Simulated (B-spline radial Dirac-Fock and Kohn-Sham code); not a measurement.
## Core-level shifts of fermium with charge state

Model: Dirac-Fock ΔSCF + Breit + QED. Program: a radial finite-basis atomic code. Each ion is free and in its tabulated ground configuration. Correlation and solid-state effects are left out.

Reference: Fm⁷⁰⁺, [Ar] 3d10 4s2, with L2 (2p1/2) 31400.8 eV, L3 (2p3/2) 25593.9 eV, M1 (3s) 11679.5 eV, M2 (3p1/2) 11271.7 eV, M3 (3p3/2) 9829.5 eV, Kα1 (K-L3) 121176.4 eV, Kβ1 (K-M3) 136940.8 eV. Shifts from it, in eV (a dash: the subshell is empty, belongs to an open shell averaged over j, or its hole state is left out as unreliable):

```
  ion  configuration  L2 (2p1/2)  L3 (2p3/2)  M1 (3s)  M2 (3p1/2)  M3 (3p3/2)      Kα1      Kβ1
Fm⁷¹⁺  [Ar] 3d10 4s1           ?           ?        ?           ?           ?        ?        ?
Fm⁷²⁺      [Ar] 3d10      +270.7      +263.8   +225.4      +234.8      +228.1   +32.61   +68.27
Fm⁷³⁺       [Ar] 3d9      +512.8      +501.0   +406.9      +420.3      +401.6   +42.04  +141.46
Fm⁷⁴⁺       [Ar] 3d8      +757.2      +740.4   +589.8      +607.3      +576.3   +51.82  +215.87
Fm⁷⁵⁺       [Ar] 3d7     +1003.9      +981.9   +774.0      +795.6      +752.4   +61.94  +291.50
Fm⁷⁶⁺       [Ar] 3d6     +1253.0     +1225.7   +959.4      +985.4      +929.7   +72.42  +368.36
Fm⁷⁷⁺       [Ar] 3d5     +1504.4     +1471.6  +1146.1     +1176.6     +1108.4   +83.26  +446.44
Fm⁷⁸⁺       [Ar] 3d4     +1758.1     +1719.7  +1334.1     +1369.1     +1288.4   +94.46  +525.76
Fm⁷⁹⁺       [Ar] 3d3     +2014.1     +1970.0  +1523.4     +1563.1     +1469.7  +106.02  +606.32
Fm⁸⁰⁺       [Ar] 3d2     +2272.5     +2222.5  +1714.0     +1758.5     +1652.3  +117.96  +688.11
```

Q: Give the missing shifts for Fm⁷¹⁺.

A: L2 (2p1/2) +134.9, L3 (2p3/2) +131.4, M1 (3s) –, M2 (3p1/2) +117.1, M3 (3p3/2) +113.7, Kα1 +12.97, Kβ1 +30.68 (eV).

Over this range L2 (2p1/2) moves by +2272.5 eV and Kα1 by +118.0 eV: a line is a difference of two levels that shift in the same direction.

Values without a named source are computed, but for edge energies of neutral atoms, which are taken from tables.
